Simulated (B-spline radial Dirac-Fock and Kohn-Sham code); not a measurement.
## X-ray lines that fill the M4 vacancy in Bk²⁺

System: Bk²⁺, configuration 1s2 2s2 2p6 3s2 3p6 3d10 4s2 4p6 4d10 4f14 5s2 5p6 5d10 5f9 6s2 6p6, inside a Watson sphere of charge -2 and radius 1.8 Å (a model of the Madelung potential; inside it an electron's potential energy is raised by 16.0 eV).

Model: independent-particle radiative and Coulomb Auger rates from relativistic LDA hole-state orbitals, with Dirac-Fock energies. Program: an atomic code on a B-spline grid.

```tsv
line	multipole	energy (eV)	width (meV)	share (%)
Mζ2 (M4-N2)	E1	2786.9	10.1	3.90
M4-N3	E1	3100.7	0.824	0.317
Mβ (M4-N6)	E1	3842.5	230	88.7
M4-O2	E1	4027.2	2.45	0.941
M4-O3	E1	4104.7	0.200	0.0771
M4-P2	E1	4321.9	0.416	0.160
M4-O6	E1	4352.2	15.3	5.89
```

The listed lines hold 100.0 % of the radiative rate. The radiative width is 0.260 eV in the length form and 0.262 eV in the velocity form; the two differ because the transition energies are not eigenvalue differences of the potential that gave the orbitals.

Values without a named source are computed, but for edge energies of neutral atoms, which are taken from tables.
